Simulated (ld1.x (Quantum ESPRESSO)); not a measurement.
**Po: excitation energies, all-electron against TM**

* Element: polonium (Po)
* Generator: ld1.x (Quantum ESPRESSO) 7.5
* Type: norm-conserving Troullier–Martins (Kleinman–Bylander form)
* Functional: PBE
* Relativity: fully relativistic
* Frozen core: [Kr] 4d10 4f14
* Valence charge: 24
* Reference configuration: 5s2 5p6 5d10 6s1.5 6p4.5
* Partial waves: 5s (bound): rc 1.30 bohr; 5d (bound): rc 1.95 bohr; 5p (bound): rc 1.50 bohr
* Local potential: the p channel
* Core correction: none

Open shells are filled in proportion to 2j + 1 (rel_dist='average').

Occupied shells without a wave of their own: 6p, 6s. They enter only through the test configuration that unscreens the potential.

Energies are relative to the spin-unpolarised reference configuration 5s2 5p6 5d10 6s1.5 6p4.5; without spin polarisation the order of configurations can differ from experiment. Not all tests gave a result: 1 of 7 tests not solved or not reliable. The p channel is local and has no spin–orbit splitting in the pseudo-atom. The frozen-core shift is the all-electron ΔE with the core orbitals held at their reference shape minus the fully relaxed ΔE.

| valence configuration | charge | ΔE all-electron (eV) | error AE − PS (meV) | frozen-core shift (meV) |
| --- | --- | --- | --- | --- |
| 5s2 5p6 5d10 6s2 6p4 | 0 | -5.546 | -1172 | 0.0 |
| 5s2 5p6 5d10 6s2 6p3 | +1 | 3.840 | -2637 | +0.1 |
| 5s2 5p6 5d10 6s2 6p2 | +2 | 21.037 | -4751 | +0.1 |
| 5s2 5p6 5d9 6s2 6p5 | 0 | 23.408 | -86 | +4.1 |
| 5s2 5p6 5d10 6s1 6p4 | +1 | 15.705 | -30 | +0.1 |
| 5s2 5p6 5d10 6s0 6p6 | 0 | 17.096 | +3806 | +0.1 |

Levels in the configuration 5s2 5p6 5d10 6s2 6p2:

```csv
level,all-electron (eV),pseudo (eV)
5s j=1/2,-189.657,-191.693
5p j=1/2,-144.349,-127.430
5p j=3/2,-117.205,-127.430
5d j=3/2,-53.411,-55.194
5d j=5/2,-49.945,-51.703
6s j=1/2,-33.881,-33.506
6p j=1/2,-23.512,-23.806
6p j=3/2,-20.292,-23.806
```

An occupied level of the Bessel-basis test differs from the generator's by 5.35 Ry, so cutoffs and ghosts were not judged. The potential misses its own reference levels by up to 18.8 eV, so it is not fit for use.

The calculation behind this took 6 s on one thread (processor not recorded).
